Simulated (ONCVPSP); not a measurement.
What one change does to a pseudopotential (americium, ONCV)

ONCVPSP 4.0.1 input, shortened (lines: element, Z, core and valence counts, functional; n l f; lmax; l rc ep ncon nbas qcut; lloc lpopt rc5 dvloc0; l nproj debl; icmod fcfact rcfact), PBE, scalar-relativistic:

```
  Am 95.00   13    4        4      upf
    1    0    2.00
    2    0    2.00
    2    1    6.00
    3    0    2.00
    3    1    6.00
    3    2   10.00
    4    0    2.00
    4    1    6.00
    4    2   10.00
    4    3   14.00
    5    0    2.00
    5    1    6.00
    5    2   10.00
    5    3    7.00
    6    0    2.00
    6    1    6.00
    7    0    1.50
    3
    0    2.45    0.00    4    7    5.50
    1    1.65    0.00    3    7    4.60
    2    2.25    0.08    4    7    4.20
    3    1.65    0.00    5   10   12.20
    4    5    1.15    0.00
    0    2    3.20
    1    1    2.50
    2    2    3.80
    3    2    0.80
    3    1.75    1.20
```

In the d channel the program set the typed energies aside and used 0.050, 3.850 Ha.

Change: core [Xe] 4f14 5d10 6s2, valence charge 15; reference 5f7 6p6 7s2; waves now 7s: rc 3.65 bohr, ncon 5, nbas 9, qcut 1.8 1/bohr, 2 projectors, debl 1.4 Ha; 6p: rc 2.20 bohr, ncon 4, nbas 7, qcut 7.8 1/bohr, 3 projectors, debl 4 Ha; d scattering state at 0.32 Ha: rc 3.45 bohr, ncon 3, nbas 8, qcut 2.8 1/bohr, 2 projectors, debl 3.4 Ha; 5f: rc 1.15 bohr, ncon 3, nbas 6, qcut 10.7 1/bohr, 3 projectors, debl 2.2 Ha; local potential polynomial inside 0.80 bohr (lpopt 1, dvloc0 0 Ha). In the d channel the program set the typed energies aside and used -0.043, 3.357 Ha.

Cutoffs: the cutoffs (Ha) at which the residual kinetic energy of the hardest occupied pseudo-wave falls to 1 and 0.1 mHa per electron; they do not see the model core or the augmentation charge, which bear on the density cutoff. Errors are all-electron minus pseudo energies relative to the spin-unpolarised reference configuration.

**Question.** What does the change do?

**Answer.** The potential gets harder (51 Ha and 73 Ha → 55 Ha and 117 Ha); the bound ghosts move from p, s to d, p, s; the lowest positive-energy flag moves from d at 121.1 eV to s at 57.7 eV. Several settings change at once here, so the effects cannot be laid on one of them.

| quantity | base | changed |
| --- | --- | --- |
| cutoff, loose | 51 Ha | 55 Ha |
| cutoff, tight | 73 Ha | 117 Ha |
| loose cutoff by channel | s 9.4 Ha, p 34 Ha, f 51 Ha | s 1.9 Ha, p 17 Ha, f 55 Ha |
| bound ghosts | s, p | s, p, d |
| GHOST(+) flags under 300 eV | d at 121.1 eV | s at 57.7 eV, d at 100.2 eV |
| tests with a reliable result | 3 of 4 | 3 of 4 |
| rms error of d²Exc/dni dnj with the model core, mHa | 3.28 | 4.22 |

 A true bound ghost makes a file unfit for plane-wave use even where its test errors are small: the radial tests pick states by their node count and pass the ghost by.

Cost: of two timed runs behind this, the shorter needed 5.5 s of wall time and the longer 6.5 s, on one thread (processor not recorded).
